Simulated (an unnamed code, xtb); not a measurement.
One start, two levels: C3H9Ga (intended: SMILES CC[CH2][GaH2]), every atom displaced at random, sigma 0.30 A.

```xyz
13

C     -1.1546    -0.5459     1.2958
C      0.1669    -0.9455     0.7184
C      0.8616     0.2606     0.4460
Ga     0.1816     0.9059    -1.6424
H     -1.2405    -1.4737     1.1677
H     -1.3126     0.0160     0.7738
H     -1.5877    -0.4411     0.1705
H      0.6231    -1.1375    -0.3885
H      0.5270    -0.5353     1.3369
H      0.9424     1.5191     0.7183
H      2.0095    -0.1047    -0.4118
H     -1.4969     1.0447    -1.4991
H      1.4802     1.4374    -2.6857
```
Charge 0, spin multiplicity 1.

With GFN2-xTB (xtb) the first stationary point (minimum) lies 474.0 kcal/mol below the start; the intended bonds are there; point group C1.

### Question
What does PBE0/def2-TZVP, restricted in the unnamed code give from the same start?

### Answer
The same connectivity: the first stationary point (minimum) lies 489.6 kcal/mol below the start; the intended bonds are there; point group C1.
Distances (Å): C1–C2 1.520, C1–H5 1.092, C1–H6 1.094, C1–H7 1.096, C2–C3 1.524, C2–H8 1.096, C2–H9 1.097, C3–Ga4 1.977, C3–H10 1.096, C3–H11 1.099, Ga4–H12 1.577, Ga4–H13 1.575; angles (°): C2–C1–H5 111.8, C2–C1–H6 111.0, C2–C1–H7 111.2, H5–C1–H6 107.7, H5–C1–H7 107.3, H6–C1–H7 107.6, C1–C2–C3 112.7, C1–C2–H8 109.2, C1–C2–H9 108.9, C3–C2–H8 109.9, C3–C2–H9 110.0, H8–C2–H9 105.9, C2–C3–Ga4 115.7, C2–C3–H10 110.7 (the first ones only). PBE0: Another start of this set ends 7.48 kcal/mol lower at this level (C[CH2][GaH][CH3]; Cs). Bonds are judged by distance (1.2 times the sum of covalent radii, 1.32 for bridging hydrogen, 1.5 where pieces are held stiffly; atoms across a flat four-ring of two O, N, S or halogen bridges, and doubly bridged s-block atoms, are not joined).
